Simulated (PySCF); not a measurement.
C7H5CoO2, neutral, multiplicity 1.

```xyz
15

Co     0.0929     0.0561     0.1058
C     -0.3781    -1.6369    -0.9949
C     -0.0142    -0.5986    -1.8893
C     -0.9038     0.4959    -1.6368
C     -1.8708     0.1000    -0.6438
C     -1.5349    -1.2085    -0.2333
H      0.1203    -2.6015    -0.8939
H      0.8101    -0.6107    -2.6011
H     -0.8730     1.4657    -2.1351
H     -2.6834     0.7153    -0.2591
H     -2.0415    -1.7964     0.5322
O      1.1239     2.6926     0.6148
C      0.7128     1.6303     0.4188
O      1.4559    -1.1289     2.3460
C      0.9089    -0.6484     1.4485
```

Geometry: r2SCAN-D4/def2-SVP. The multiplicity is an assumed one; no other spin state was optimised. The isomer is the one that the SMILES or the coordinates give; other isomers of the formula were not compared.

All values below come from KT2/pcSseg-1 (PySCF). Non-relativistic, no solvent.

Computed absolute GIAO shielding of each atom: isotropic value and principal components (ppm):
| atom | σ(iso) | σ11 | σ22 | σ33 | span |
|---|---|---|---|---|---|
| Co1 | -1691.3 | -2561.9 | -1607.8 | -904.2 | 1657.7 |
| C2 | 100.9 | 50.4 | 88.8 | 163.5 | 113.1 |
| C3 | 100.3 | 43.6 | 92.0 | 165.5 | 121.9 |
| C4 | 101.2 | 54.9 | 87.2 | 161.5 | 106.6 |
| C5 | 100.1 | 44.1 | 90.7 | 165.7 | 121.6 |
| C6 | 100.4 | 47.0 | 89.2 | 164.9 | 117.9 |
| H7 | 26.5 | 22.6 | 23.8 | 33.2 | 10.7 |
| H8 | 26.0 | 22.2 | 22.9 | 32.7 | 10.5 |
| H9 | 26.8 | 23.0 | 23.8 | 33.4 | 10.4 |
| H10 | 26.0 | 22.2 | 23.2 | 32.8 | 10.6 |
| H11 | 26.3 | 22.3 | 23.6 | 33.0 | 10.7 |
| O12 | -76.1 | -345.7 | -253.1 | 370.5 | 716.3 |
| C13 | -22.3 | -164.0 | -163.2 | 260.5 | 424.5 |
| O14 | -74.1 | -347.6 | -249.6 | 375.0 | 722.6 |
| C15 | -21.6 | -163.6 | -162.8 | 261.7 | 425.3 |
